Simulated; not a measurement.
Question: All-electron atom: At5+ in [Hg]. Method: Dirac Kohn-Sham, PBE, spin-unpolarised, spherical densities, point nucleus; computed with a radial shooting solver on a logarithmic mesh with Libxc functionals. Some entries of the table are withheld. Estimate them.

| orbital | occ. | eigenvalue (hartree) | <r> (bohr) |
|---|---|---|---|
| 1s1/2 | 2 | -3521.121 | 0.01528 |
| 2s1/2 | 2 | (1) | 0.06355 |
| 2p1/2 | 2 | -614.8227 | 0.05196 |
| 2p3/2 | 4 | -519.2440 | 0.06126 |
| 3s1/2 | 2 | -157.5135 | 0.1652 |
| 3p1/2 | 2 | -146.4184 | 0.1559 |
| 3p3/2 | 4 | -124.8707 | 0.1728 |
| 3d3/2 | 4 | (2) | (3) |
| 3d5/2 | 6 | (4) | (5) |
| 4s1/2 | 2 | -38.64880 | 0.3630 |
| 4p1/2 | 2 | -33.78514 | (6) |
| 4p3/2 | 4 | -28.40341 | (7) |
| 4d3/2 | 4 | -20.53779 | 0.3999 |
| 4d5/2 | 6 | -19.53447 | 0.4109 |
| 4f5/2 | 6 | -9.28572 | 0.4147 |
| 4f7/2 | 8 | -9.04690 | 0.4206 |
| 5s1/2 | 2 | -8.84690 | 0.7886 |
| 5p1/2 | 2 | -7.10943 | 0.8335 |
| 5p3/2 | 4 | -6.00943 | 0.9178 |
| 5d3/2 | 4 | -3.52923 | 1.084 |
| 5d5/2 | 6 | -3.38099 | 1.117 |
| 6s1/2 | 2 | -2.53079 | (8) |

Answer: 
(1) 2s1/2 eigenvalue (hartree): -639.3844
(2) 3d3/2 eigenvalue (hartree): -106.8680
(3) 3d3/2 <r> (bohr): 0.1498
(4) 3d5/2 eigenvalue (hartree): -102.3388
(5) 3d5/2 <r> (bohr): 0.1548
(6) 4p1/2 <r> (bohr): 0.3632
(7) 4p3/2 <r> (bohr): 0.3982
(8) 6s1/2 <r> (bohr): 1.776

Time and hardware: the calculation behind this took 0.12 s (wall time) on one thread (processor not recorded).
